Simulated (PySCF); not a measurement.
Intended: CH₄AlFS, singlet, at a GFN2-xTB geometry (such geometries of metal compounds can be far from the true shape), PBE0/6-31G, IEF-PCM(water) run with PySCF.

Here is a job for PySCF.
```python
from pyscf import gto, scf, dft, solvent

mol = gto.Mole()
mol.atom = '''
    Al    0.45618316    0.08406839    0.87807257
    F    -0.07330689    0.18124643    2.43128565
    H     1.96264594    0.12728476    0.68167315
    S    -0.81837530   -0.09912993   -0.89255186
    C     0.56696071   -0.13765755   -2.10696048
    H     1.14212800    0.78233490   -2.05259905
    H     0.10629532   -0.22944842   -3.08475099
    H     1.21055213   -0.99225401   -1.91824468
'''
mol.basis = '6-31g'
mol.verbose = 4
mol.build()

mf = dft.RKS(mol)
mf.xc = 'pbe0'
mf.PCM()
mf.kernel()
```

The log (banner, timings and long lists left out):

```
PySCF version 2.14.0

[INPUT] verbose = 4
[INPUT] num. atoms = 8
[INPUT] num. electrons = 48
[INPUT] charge = 0
[INPUT] spin (= nelec alpha-beta = 2S) = 0
[INPUT] symmetry False subgroup None
[INPUT] Mole.unit = angstrom
[INPUT] Symbol           X                Y                Z      unit          X                Y                Z       unit  Magmom
[INPUT]  1 Al     0.456183160000   0.084068390000   0.878072570000 AA    0.862061235039   0.158866232833   1.659316674793 Bohr   0.0
[INPUT]  2 F     -0.073306890000   0.181246430000   2.431285650000 AA   -0.138529945144   0.342506113755   4.594464009085 Bohr   0.0
[INPUT]  3 H      1.962645940000   0.127284760000   0.681673150000 AA    3.708863306090   0.240533336231   1.288175559970 Bohr   0.0
[INPUT]  4 S     -0.818375300000  -0.099129930000  -0.892551860000 AA   -1.546505184109  -0.187328418447  -1.686678567371 Bohr   0.0
[INPUT]  5 C      0.566960710000  -0.137657550000  -2.106960480000 AA    1.071400465289  -0.260135068479  -3.981578262482 Bohr   0.0
[INPUT]  6 H      1.142128000000   0.782334900000  -2.052599050000 AA    2.158309119197   1.478398698689  -3.878850048042 Bohr   0.0
[INPUT]  7 H      0.106295320000  -0.229448420000  -3.084750990000 AA    0.200869043123  -0.433594673514  -5.829334533581 Bohr   0.0
[INPUT]  8 H      1.210552130000  -0.992254010000  -1.918244680000 AA    2.287611985209  -1.875088324901  -3.624957085104 Bohr   0.0

nuclear repulsion = 197.469019994459
number of shells = 32
number of NR pGTOs = 152
number of NR cGTOs = 52
basis = 6-31g
ecp = {}

******** <class 'pyscf.dft.rks.RKS'> ********
method = RKS
initial guess = minao
damping factor = 0
level_shift factor = 0
DIIS = <class 'pyscf.scf.diis.CDIIS'>
diis_start_cycle = 1
diis_space = 8
diis_damp = 0
SCF conv_tol = 1e-09
SCF conv_tol_grad = None
SCF max_cycles = 50
direct_scf = True
direct_scf_tol = 1e-13
XC library pyscf.dft.libxc version 7.1.2
    S. Lehtola, C. Steigemann, M. J. T. Oliveira, and M. A. L. Marques,  SoftwareX 7, 1–5 (2018)
XC functionals = pbe0
    C. Adamo and V. Barone,  J. Chem. Phys. 110, 6158 (1999)
    M. Ernzerhof and G. E. Scuseria,  J. Chem. Phys. 110, 5029 (1999)
radial grids:
    Treutler-Ahlrichs [JCP 102, 346 (1995); DOI:10.1063/1.469408] (M4) radial grids

becke partition: Becke, JCP 88, 2547 (1988); DOI:10.1063/1.454033
pruning grids: <function nwchem_prune>
grids dens level: 3
symmetrized grids: False
atomic radii adjust function: <function treutler_atomic_radii_adjust>
small_rho_cutoff = 0
Set gradient conv threshold to 3.16228e-05
Initial guess from minao.
tot grids = 105672
init E= -780.668550608739
  HOMO = -0.295004071716532  LUMO = -0.0555930874737609  gap/eV = 6.51470
cycle= 1 E= -780.470398917637  delta_E= 0.198  |g|= 0.647  |ddm|=  2.5
  HOMO = -0.229177064792091  LUMO = -0.0373152082549051  gap/eV = 5.22083
cycle= 2 E= -780.307511424202  delta_E= 0.163  |g|= 1.18  |ddm|=  1.7
  HOMO = -0.260227803259429  LUMO = -0.047122205382633  gap/eV = 5.79890
cycle= 3 E= -780.556994980171  delta_E= -0.249  |g|= 0.0853  |ddm|= 1.05
  HOMO = -0.28088679662776  LUMO = -0.0426893355719917  gap/eV = 6.48168
cycle= 4 E= -780.559025738823  delta_E= -0.00203  |g|= 0.0379  |ddm|= 0.185
  HOMO = -0.273469485549338  LUMO = -0.0427136210680152  gap/eV = 6.27919
cycle= 5 E= -780.559535682934  delta_E= -0.00051  |g|= 0.00431  |ddm|= 0.0598
  HOMO = -0.273926315649402  LUMO = -0.0429245935667384  gap/eV = 6.28588
cycle= 6 E= -780.559540093561  delta_E= -4.41e-06  |g|= 0.00187  |ddm|= 0.00671
  HOMO = -0.273820389976586  LUMO = -0.0429167818200678  gap/eV = 6.28321
cycle= 7 E= -780.559541040708  delta_E= -9.47e-07  |g|= 0.000358  |ddm|= 0.0023
  HOMO = -0.273792956351062  LUMO = -0.0428872178025856  gap/eV = 6.28327
cycle= 8 E= -780.559541080679  delta_E= -4e-08  |g|= 4.14e-05  |ddm|= 0.000497
  HOMO = -0.273801245169147  LUMO = -0.0428936785824097  gap/eV = 6.28331
cycle= 9 E= -780.559541081227  delta_E= -5.48e-10  |g|= 9.43e-06  |ddm|= 8.65e-05
  HOMO = -0.273802432925183  LUMO = -0.0428923709768914  gap/eV = 6.28338
Extra cycle  E= -780.559541081213  delta_E= 1.38e-11  |g|= 1.41e-05  |ddm|= 2.7e-05
converged SCF energy = -780.559541081213
```

Q: Why isn't this the intended calculation, and what should change?

A: mf.PCM() returns a new object, which wasn't kept. The run ends without an error, but with the wrong result: -780.55954 Eh against -780.57448 Eh for the correct input (9.37 kcal/mol). Mend: mf = mf.PCM().
```diff
 mf.xc = 'pbe0'
-mf.PCM()
+mf = mf.PCM()
+mf.with_solvent.method = 'IEF-PCM'
+mf.with_solvent.eps = 78.3553
 mf.kernel()
```
